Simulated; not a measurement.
**Molecular dynamics of Cl2H2OSn**

Input file:

```yaml
crystal:
  periodic: [false, false, false]
  atoms:
    - { symbol: Sn, position_ang: [-0.154139, -0.153977, -0.075742] }
    - { symbol: O, position_ang: [-0.458542, -0.415341, 1.844916] }
    - { symbol: H, position_ang: [-0.155746, 0.329535, 2.379285] }
    - { symbol: Cl, position_ang: [2.128895, 0.196971, -0.429758] }
    - { symbol: Cl, position_ang: [-1.217118, 1.819222, -0.737076] }
    - { symbol: H, position_ang: [-0.734851, -1.511009, -0.908925] }
basis:
  gaussian: { orbitals: def2-SVP }
hamiltonian:
  xc: pbe0
  dispersion: d4
md:
  timestep: 0.5
  n_steps: 150
  ensemble: nvt_nose_hoover
  temperature: 1000.0
  initial_velocities: maxwell_boltzmann
  seed: 74621
  nose_hoover: { tau: 20.0, chain_length: 5 }
```

Launched with:

```bash
$ dft run input.yaml --threads 1 --pin off --max-ram 2048MiB --backend cpu --events-out ev --progress --plain --runs-dir out
```

It starts from a relaxed structure.

Output, in part (step lines, the closing report, with atoms numbered from 0):

```
md step     0: t =     0.00 fs  T =  1000.0 K  F+E_penalty+E_count = -32939.21672809 eV  E_kin = 0.517040 eV  conserved = -32938.69968810 eV  (24 SCF iters)
[... lines left out ...]
Total energy: -32938.29146654 eV, -1210.4598850194 hartree
Atom 0 at    -0.183652    -0.156216    -0.096286 Å, force     0.197304    -1.641011     1.281042 eV/Å
Atom 1 at    -0.335145    -0.374037     1.926413 Å, force    -0.637465    -0.257271    -1.673640 eV/Å
Atom 2 at     0.455473     0.117501     2.146703 Å, force     0.594107     0.301444     0.591534 eV/Å
Atom 3 at     2.027001     0.231311    -0.383496 Å, force     2.154831     0.771116     0.220604 eV/Å
Atom 4 at    -1.114410     1.774695    -0.734484 Å, force    -1.088421     1.380489    -0.451162 eV/Å
Atom 5 at     0.142415    -1.332616    -1.268572 Å, force    -1.220356    -0.554767     0.031623 eV/Å
Dipole moment:    -0.214514    -0.247962    -0.126677 e Å
```

The steps, from the saved trajectory:

```json
{"time (fs)": "0", "T (K)": "1000", "potential energy less start (eV)": "0.000", "conserved less start (meV/atom)": "0.00"}
{"time (fs)": "2.5", "T (K)": "933", "potential energy less start (eV)": "0.035", "conserved less start (meV/atom)": "0.02"}
{"time (fs)": "5", "T (K)": "776", "potential energy less start (eV)": "0.117", "conserved less start (meV/atom)": "0.01"}
{"time (fs)": "7.5", "T (K)": "548", "potential energy less start (eV)": "0.238", "conserved less start (meV/atom)": "0.04"}
{"time (fs)": "10", "T (K)": "341", "potential energy less start (eV)": "0.351", "conserved less start (meV/atom)": "0.05"}
{"time (fs)": "12.5", "T (K)": "206", "potential energy less start (eV)": "0.427", "conserved less start (meV/atom)": "0.05"}
{"time (fs)": "15", "T (K)": "132", "potential energy less start (eV)": "0.472", "conserved less start (meV/atom)": "0.06"}
{"time (fs)": "17.5", "T (K)": "159", "potential energy less start (eV)": "0.466", "conserved less start (meV/atom)": "0.06"}
{"time (fs)": "20", "T (K)": "322", "potential energy less start (eV)": "0.399", "conserved less start (meV/atom)": "0.05"}
{"time (fs)": "22.5", "T (K)": "582", "potential energy less start (eV)": "0.304", "conserved less start (meV/atom)": "0.02"}
{"time (fs)": "25", "T (K)": "819", "potential energy less start (eV)": "0.246", "conserved less start (meV/atom)": "0.04"}
{"time (fs)": "27.5", "T (K)": "1027", "potential energy less start (eV)": "0.213", "conserved less start (meV/atom)": "0.05"}
{"time (fs)": "30", "T (K)": "1201", "potential energy less start (eV)": "0.195", "conserved less start (meV/atom)": "0.03"}
{"time (fs)": "32.5", "T (K)": "1221", "potential energy less start (eV)": "0.239", "conserved less start (meV/atom)": "0.05"}
{"time (fs)": "35", "T (K)": "1056", "potential energy less start (eV)": "0.357", "conserved less start (meV/atom)": "0.05"}
{"time (fs)": "37.5", "T (K)": "776", "potential energy less start (eV)": "0.520", "conserved less start (meV/atom)": "0.10"}
{"time (fs)": "40", "T (K)": "534", "potential energy less start (eV)": "0.657", "conserved less start (meV/atom)": "0.10"}
{"time (fs)": "42.5", "T (K)": "392", "potential energy less start (eV)": "0.739", "conserved less start (meV/atom)": "0.10"}
{"time (fs)": "45", "T (K)": "399", "potential energy less start (eV)": "0.746", "conserved less start (meV/atom)": "0.13"}
{"time (fs)": "47.5", "T (K)": "580", "potential energy less start (eV)": "0.667", "conserved less start (meV/atom)": "0.08"}
{"time (fs)": "50", "T (K)": "830", "potential energy less start (eV)": "0.563", "conserved less start (meV/atom)": "0.10"}
{"time (fs)": "52.5", "T (K)": "1144", "potential energy less start (eV)": "0.437", "conserved less start (meV/atom)": "0.08"}
{"time (fs)": "55", "T (K)": "1446", "potential energy less start (eV)": "0.323", "conserved less start (meV/atom)": "0.05"}
{"time (fs)": "57.5", "T (K)": "1586", "potential energy less start (eV)": "0.288", "conserved less start (meV/atom)": "0.06"}
{"time (fs)": "60", "T (K)": "1549", "potential energy less start (eV)": "0.331", "conserved less start (meV/atom)": "0.05"}
{"time (fs)": "62.5", "T (K)": "1414", "potential energy less start (eV)": "0.410", "conserved less start (meV/atom)": "0.10"}
{"time (fs)": "65", "T (K)": "1298", "potential energy less start (eV)": "0.469", "conserved less start (meV/atom)": "0.05"}
{"time (fs)": "67.5", "T (K)": "1068", "potential energy less start (eV)": "0.581", "conserved less start (meV/atom)": "0.06"}
{"time (fs)": "70", "T (K)": "726", "potential energy less start (eV)": "0.752", "conserved less start (meV/atom)": "0.11"}
{"time (fs)": "72.5", "T (K)": "455", "potential energy less start (eV)": "0.891", "conserved less start (meV/atom)": "0.13"}
{"time (fs)": "75", "T (K)": "393", "potential energy less start (eV)": "0.925", "conserved less start (meV/atom)": "0.15"}
```

The run went to its last step. The conserved energy stayed within 0.16 meV per atom of its start (net change 0.15 meV per atom), so the integration is sound. A run of 0.075 ps of so small a system gives no equilibrium averages.

The same pairs are bonded in the first frame and the last. Pairs count as bonded within 1.25 times the sum of covalent radii (0.12 Å more for H–H).

Last frame:

```xyz
6
Properties=species:S:1:pos:R:3
Sn -0.184 -0.156 -0.096
O -0.335 -0.374 1.926
H 0.456 0.117 2.147
Cl 2.027 0.231 -0.384
Cl -1.114 1.775 -0.735
H 0.142 -1.333 -1.269
```

The run took 12 min on 1 thread of Intel(R) Xeon(R) Platinum 8375C CPU @ 2.90GHz (Ice Lake) (shared host), peak memory 0.21 GiB.
